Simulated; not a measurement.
CH4OSSi can be A, `S[SiH]1CO1`, or B, `O[SiH2]C=S`.

Computed with an electronic-structure code on PBE0-D4/def2-TZVP structures; ΔE is electronic, products minus reactants. CBS: MP2 limit from def2 TZ/QZ plus the TZ coupled-cluster correction, frozen cores. DFT in def2-TZVPP. B3LYP here is the variant with VWN-RPA as its local correlation; programs differ in this. One conformer a species, not always the lowest.

A:

Z-matrix (Å, degrees):
```
Si
C 1 1.798
O 1 1.652 2 50.8
S 1 2.112 2 121.3 3 -104.9
H 1 1.476 2 124.3 3 98.3
H 2 1.088 1 121.5 3 99.2
H 2 1.088 1 122.9 3 -98.9
H 4 1.344 1 93.3 2 179.8
```

B:

Z-matrix (Å, degrees):
```
Si
C 1 1.886
O 1 1.634 2 107.6
H 1 1.486 2 108.5 3 -120.9
H 1 1.486 2 108.4 3 120.9
S 2 1.614 1 120.1 3 -0.1
H 2 1.093 1 121.1 3 180.0
H 3 0.968 1 112.2 2 0.1
```

Task: Which isomer does CCSD(T)/CBS put lower? Give the gap. (Best estimate.)

Result: The calculation gave: B, by 5.8 kcal/mol.

Task: Give E(B) − E(A) in kcal/mol with B3LYP-D4, CCSD/def2-TZVPP, CCSD(T)/def2-SVP, r2SCAN-D4, B2PLYP, BLYP-D4, LDA (SPW92). (An estimate is asked.)

Result: The calculation gave: B3LYP-D4 -5.6, CCSD/def2-TZVPP -5.9, CCSD(T)/def2-SVP -8.6, r2SCAN-D4 -1.3, B2PLYP -5.7, BLYP-D4 -6.2, LDA (SPW92) 0.9. The order is the other way round with LDA (SPW92).

Task: Does the order hold for the free energy at 298.15 K (harmonic terms from PBE0-D4)? (Estimate.)

Result: The calculation gave: Yes: G(B) − G(A) = -6.8 kcal/mol, for one conformer each.

Largest T1 diagnostic: 0.015.

Leaving LDA and LC-ωPBE aside and taking each functional with its dispersion term where it has one, the values, not all of them listed here, spread over 5.4 kcal/mol, from BLYP-D4 to HSE06-D4. LDA lies +1.5 kcal/mol from PBE without D4. In def2-TZVPP, CCSD(T) changes the Hartree–Fock value by +2.7 kcal/mol (the triples alone add −0.3 kcal/mol) and MP2 changes it by +3.9 kcal/mol.

Wall-clock times of runs on species here (8 atoms): BLYP-D4/def2-TZVPP single point (2 runs), 1.9 to 3.2 s each; LC-wPBE/def2-TZVPP single point (2 runs), 2.5 to 3.4 s each; PBE0-D4/def2-TZVPP single point (2 runs), 2.9 to 3.6 s each; r2SCAN-D4/def2-TZVPP single point (2 runs), 4.8 to 7.5 s each; PBE0-D4/def2-TZVP relaxation (2 runs), 30 to 33 s each; PBE0-D4/def2-TZVP vibrational analysis (2 runs), 96 s to 2.2 min each. They ran on 2 threads of Arm Neoverse V1 or Arm Neoverse V2. The hosts were shared with other jobs. The program was a development build.
